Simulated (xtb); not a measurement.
xtb input:

```bash
xtb mol.xyz --gfnff --opt tight --chrg 1 --uhf 0
```
mol.xyz:
```
4

Re    -0.08926557     0.07242381     0.10920164
O     -0.77089259    -1.36511864    -0.44417865
O      0.16533556     1.01946009    -1.26035083
O      1.44242176    -0.33331471     0.68076407
```

What final total energy does it print?

1.09620 Eh (GFN-FF).
